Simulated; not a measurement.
The same group exchange along the group Mg, Zn, Cd.

Program: an electronic-structure code. Geometries: PBE0-D4/def2-TZVP. ΔE: electronic, gas phase. CBS: MP2 limit from def2 TZ/QZ plus the TZ coupled-cluster correction, frozen cores. This one scheme is used for every species. DFT in def2-TZVPP. Elements past krypton have def2 core potentials. For Br, Cd, Mg outer-core shells are correlated without core-valence functions, which leaves a few kJ/mol of doubt a bond. Scalar relativity is left out up to krypton.

```
                                    reaction  r2SCAN-D4 (eV)
`[Br][Mg][Br]` + CH₄ → `[CH3][Mg][Br]` + HBr            2.33
`[Br][Zn][Br]` + CH₄ → `[CH3][Zn][Br]` + HBr            1.59
`[Br][Cd][Br]` + CH₄ → `[CH3][Cd][Br]` + HBr            1.60
```

Question: Give the CCSD(T)/CBS values in the same order. (Estimate.)

Answer: Computed: 2.26, 1.66, 1.64 eV.

Largest T1 diagnostic: 0.011, for `[CH3][Zn][Br]`.

Wall-clock times of runs on species here: PBE0-D4/def2-TZVP vibrational analysis (8 runs), 1.7 s to 1.8 min each. They ran on 2 to 4 threads of various AMD EPYC and Arm Neoverse processors (where recorded). Some shared hosts; development build.
